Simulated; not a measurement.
All-electron atom: the iodine ion I3+ in [Kr] 4d10 5s2 5p2.

Method: scalar-relativistic Kohn-Sham, PBEsol, spin-polarised, spherical densities, point nucleus; open shells are filled with parallel spins first (spin-orbit coupling, left out, can overturn this in heavy ions); computed with a radial shooting solver on a logarithmic mesh with Libxc functionals.

Energy parts (Ry):
total: -14222.48709
kinetic: 14928.34201
electron-nucleus: -34302.70053
Hartree: 5505.99284
exchange-correlation: -354.12140

Orbitals (lengths in bohr, moments of r in powers of bohr; r(90%) holds 90 % of the orbital's charge):
| orbital | occ. | eigenvalue (Ry) | <1/r> | <r> | r(90%) |
|---|---|---|---|---|---|
| 1s up | 1 | -2425.576 | 56.82 | 0.02723 | 0.0490 |
| 1s down | 1 | -2425.569 | 56.82 | 0.02723 | 0.0490 |
| 2s up | 1 | -376.8055 | 13.02 | 0.1172 | 0.181 |
| 2s down | 1 | -376.8024 | 13.02 | 0.1172 | 0.181 |
| 2p up | 3 | -338.4965 | 12.45 | 0.1025 | 0.167 |
| 2p down | 3 | -338.4912 | 12.45 | 0.1025 | 0.167 |
| 3s up | 1 | -77.94155 | 4.665 | 0.3143 | 0.462 |
| 3s down | 1 | -77.93587 | 4.665 | 0.3143 | 0.462 |
| 3p up | 3 | -65.52894 | 4.436 | 0.3123 | 0.469 |
| 3p down | 3 | -65.52254 | 4.436 | 0.3123 | 0.468 |
| 3d up | 5 | -46.92725 | 4.199 | 0.2887 | 0.453 |
| 3d down | 5 | -46.92121 | 4.199 | 0.2887 | 0.453 |
| 4s up | 1 | -15.63055 | 1.888 | 0.7397 | 1.07 |
| 4s down | 1 | -15.61768 | 1.888 | 0.7396 | 1.07 |
| 4p up | 3 | -11.73633 | 1.729 | 0.7916 | 1.16 |
| 4p down | 3 | -11.72236 | 1.730 | 0.7910 | 1.16 |
| 4d up | 5 | -6.05727 | 1.445 | 0.9182 | 1.40 |
| 4d down | 5 | -6.03352 | 1.450 | 0.9138 | 1.39 |
| 5s up | 1 | -3.48132 | 0.7122 | 1.830 | 2.62 |
| 5s down | 1 | -3.33838 | 0.7194 | 1.821 | 2.61 |
| 5p up | 2 | -2.58745 | 0.6125 | 2.103 | 3.03 |
| 5p down | 0 | -2.43491 | 0.6132 | 2.110 | 3.06 |
| 5d up | 0 | -1.44609 | 0.4472 | 2.859 | 4.18 |
| 5d down | 0 | -1.31909 | 0.4308 | 2.954 | 4.34 |
| 6s up | 0 | -1.29818 | 0.3349 | 3.888 | 5.46 |
| 4f up | 0 | -1.01472 | 0.5604 | 2.458 | 4.17 |

The highest occupied level is 5p up at -35.204 eV. Spin moment in Bohr magnetons: 2. The density falls to 0.001 e/bohr^3 at r = 3.63 bohr. Summed over all electrons, <r^2> = 34.70 bohr^2, which gives a Langevin (diamagnetic) susceptibility term of -27.5 x 10^-6 cm^3/mol.

The run behind this took 0.28 s of wall time on one thread (processor not recorded).
